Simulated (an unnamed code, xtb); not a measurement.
## Relaxing a trial structure of CHClFTe+

The starting geometry of this gas-phase singlet has its atoms placed at random.

```yaml
atoms:
  - { symbol: C, position_ang: [-1.3477, -0.3817, -0.9133] }
  - { symbol: Cl, position_ang: [-1.0122, -0.5281, 1.6690] }
  - { symbol: F, position_ang: [-0.5941, -1.0084, -1.5345] }
  - { symbol: Te, position_ang: [1.5323, -0.2163, 0.1777] }
  - { symbol: H, position_ang: [-0.6423, -1.6437, -0.3757] }
```

Guess where an optimisation with r2SCAN-D4/def2-SVP ends from this start.

It ends as a structure given below by its coordinates. Distances that change by over a tenth: C1–Te4 (3.08 → 2.55 Å). Contacts that close: Cl2–Te4 (2.97 → 2.38 Å), Te4–H5 (2.66 → 1.68 Å).

The energy falls by 7.61 eV over 19 steps:

| step | E − E(last) (eV) |
| --- | --- |
| 1 | 7.607 |
| 3 | 3.684 |
| 5 | 1.761 |
| 7 | 0.496 |
| 9 | 0.155 |
| 11 | 0.091 |
| 13 | 0.039 |
| 15 | 0.004 |
| 17 | 0.000 |
| 19 | 0.000 |

Final geometry (Å):

```yaml
atoms:
  - { symbol: C, position_ang: [-1.1106, 0.1252, -1.0608] }
  - { symbol: Cl, position_ang: [-1.1905, -0.4131, 1.3519] }
  - { symbol: F, position_ang: [-1.5560, -0.8657, -1.6437] }
  - { symbol: Te, position_ang: [0.9496, -0.4855, 0.3177] }
  - { symbol: H, position_ang: [0.8435, -2.1390, 0.0581] }
```

From the same start GFN2-xTB ends elsewhere, at `F/C=[Te+]/Cl`.

From so rough a start the end depends on the optimiser's path, so another program may land elsewhere. The end wasn't checked by frequencies. Atoms past krypton carry core potentials, without spin–orbit terms. Run with the unnamed code, 65 s on 1 thread of Arm Neoverse V2, on a shared host.
